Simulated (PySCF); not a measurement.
5-(furan-2-yl)pyrimidine (C₈H₆N₂O), SMILES c1coc(-c2cncnc2)c1. Atoms are numbered in the order given.

```xyz
17

C     -0.5892    -3.1955     0.0000
C      0.7642    -3.0011     0.0000
O      1.0482    -1.6761     0.0000
C     -0.1335    -0.9926     0.0000
C     -0.0638     0.4582     0.0000
C      1.1594     1.1547     0.0000
N      1.2233     2.4844     0.0000
C      0.0633     3.1435     0.0000
N     -1.1553     2.5957     0.0000
C     -1.2146     1.2678     0.0000
C     -1.1759    -1.8907     0.0000
H     -1.1075    -4.1515     0.0000
H      1.6171    -3.6741     0.0000
H      2.1049     0.6032     0.0000
H      0.1139     4.2385     0.0000
H     -2.2138     0.8167     0.0000
H     -2.2360    -1.6499     0.0000
```

Geometry optimised at B3LYP-D3(BJ)/def2-SVP. The values are those of a single conformer.

Computed with PBE/def2-SVP in PySCF.

ESP charges are fitted to the potential on shells at 1.4 to 2.0 van der Waals radii. Atomic charges (e):

```tsv
atom	IAO	ESP fit	Mulliken	meta-Löwdin
C1	-0.20	-0.15	-0.01	-0.16
C2	0.01	___	0.13	0.04
O3	-0.20	___	-0.18	-0.21
C4	0.14	0.45	0.13	0.15
C5	-0.06	-0.83	-0.02	-0.04
C6	0.00	___	0.05	0.02
N7	-0.26	-0.81	-0.10	-0.24
C8	0.09	0.79	0.06	0.10
N9	-0.26	-0.78	-0.10	-0.24
C10	0.01	___	0.03	0.03
C11	-0.20	___	-0.06	-0.16
H12	0.16	___	0.01	0.12
H13	0.17	___	0.02	0.13
H14	0.16	___	0.02	0.12
H15	0.15	-0.03	0.03	0.11
H16	0.14	___	0.01	0.11
H17	0.16	0.19	0.00	0.12
```

Q: Complete the blanks. (Estimate from the structure and the level; the computed values follow.)

A: 
- C2, ESP fit: -0.12
- O3, ESP fit: -0.13
- C6, ESP fit: 0.78
- C10, ESP fit: 0.70
- C11, ESP fit: -0.34
- H12, ESP fit: 0.16
- H13, ESP fit: 0.18
- H14, ESP fit: -0.05
- H16, ESP fit: -0.01

Computed Mayer and Wiberg (Löwdin basis) orders of the bonds:
```
bond     Mayer  Wiberg
-------  -----  ------
C1–C2     1.51    1.64
C2–O3     1.14    1.32
O3–C4     1.16    1.26
C4–C5     1.07    1.13
C5–C6     1.31    1.37
C6–N7     1.54    1.63
N7–C8     1.50    1.61
C8–N9     1.48    1.60
C5–C10    1.33    1.37
N9–C10    1.57    1.64
C1–C11    1.23    1.31
C4–C11    1.50    1.54
C1–H12    0.99    0.94
C2–H13    1.00    0.96
C6–H14    0.97    0.93
C8–H15    0.96    0.94
C10–H16   0.97    0.93
C11–H17   0.99    0.94
```
